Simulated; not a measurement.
Species: Si29H34S (one Si=S double bond), charge 0, multiplicity 1, gas phase. Level: B3LYP-D3(BJ)/def2-SVP // PBE-D3(BJ)/def2-SVP. B3LYP has the VWN-RPA correlation part, as in Gaussian.  1 Ha = 27.2114 eV.

| state (all at the geometry of the parent) | total energy (Ha) |
|---|---|
| parent, N electrons | -8812.41498 |
| N − 1 electrons | -8812.15212 |
| N + 1 electrons | -8812.46987 |

**Question.** Work out the vertical ionisation energy, the vertical electron affinity, and from them the chemical potential μ = −(IE + EA)/2, the hardness η = IE − EA and the electrophilicity μ²/(2η).

**Answer.** IE = E(N − 1) − E(N) = 0.26286 Ha = 7.15 eV. EA = E(N) − E(N + 1) = 0.05489 Ha = 1.49 eV. Both are measured against an electron at rest far away. Fundamental gap IE − EA = 5.66 eV. The basis has no diffuse functions, which puts the anion too high, so the affinity is too small and the gap too large. μ = −(7.15 + 1.49)/2 = -4.32 eV. η = 5.66 eV. μ²/(2η) = 1.65 eV.
